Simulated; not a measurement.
C5H5ClF6OsP2⁺, that is OsCpCl(PF3)2 with one electron fewer. Total charge 1; doublet. Geometry PBE-D4/def2-SVP; atoms count from 1.

Cartesian coordinates in Å:
```
Os -0.417 0.282 -0.106
C 1.259 1.663 0.581
C 1.751 0.302 0.544
C 1.007 -0.465 1.494
C 0.047 0.412 2.129
C 0.198 1.718 1.549
H 1.637 2.504 -0.017
H 2.580 -0.067 -0.075
H 1.160 -1.529 1.719
H -0.665 0.132 2.917
H -0.401 2.604 1.797
Cl -2.352 1.479 -0.573
P -1.516 -1.681 -0.220
F -2.611 -1.911 0.902
F -0.638 -2.989 -0.026
F -2.335 -2.064 -1.521
P 0.147 -0.028 -2.258
F -0.800 0.476 -3.420
F 0.435 -1.512 -2.748
F 1.514 0.671 -2.669
```

In the def2 sets Os takes a core potential; there is no spin–orbit coupling.

(1) Estimate the Mulliken populations from the PBE0/def2-SVP orbitals of the program.

(2) Where does the spin sit?

(3) And the Mayer bond orders between heavy atoms (over 0.3)?

Answers

(1) 
```
atom  charge (e)  spin (α − β)  d electrons
 Os1       -0.23          0.49         7.16
  C2        0.01          0.11            –
  C3       -0.07         -0.03            –
  C4       -0.06         -0.03            –
  C5        0.01          0.12            –
  C6       -0.01         -0.05            –
  H7        0.13          0.00            –
  H8        0.13          0.00            –
  H9        0.13          0.00            –
 H10        0.13          0.00            –
 H11        0.14          0.00            –
Cl12       -0.04          0.32            –
 P13        1.14          0.02            –
 F14       -0.25          0.01            –
 F15       -0.26          0.00            –
 F16       -0.25          0.00            –
 P17        1.13          0.03            –
 F18       -0.24          0.01            –
 F19       -0.26          0.00            –
 F20       -0.26          0.00            –
```
Mulliken values depend strongly on the basis.

(2) Summed by element: Os 0.49, C 0.13, H -0.01, Cl 0.32, P 0.05, F 0.02, of 1 unpaired in all. Largest on single atoms: Os1 0.49, Cl12 0.32, C5 0.12.

(3) Os1–C2 0.35 (2.28 Å); Os1–C3 0.39 (2.26 Å); Os1–C4 0.39 (2.27 Å); Os1–C5 0.34 (2.29 Å); Os1–C6 0.32 (2.28 Å); Os1–Cl12 1.14 (2.32 Å); Os1–P13 0.87 (2.25 Å); Os1–P17 0.90 (2.25 Å); C2–C3 1.09 (1.45 Å); C2–C6 1.15 (1.44 Å); C3–C4 1.13 (1.43 Å); C4–C5 1.10 (1.45 Å); C5–C6 1.15 (1.44 Å); P13–F14 1.04 (1.58 Å); P13–F15 1.03 (1.59 Å); P13–F16 1.04 (1.58 Å); P17–F18 1.06 (1.58 Å); P17–F19 1.02 (1.59 Å); P17–F20 1.02 (1.59 Å).
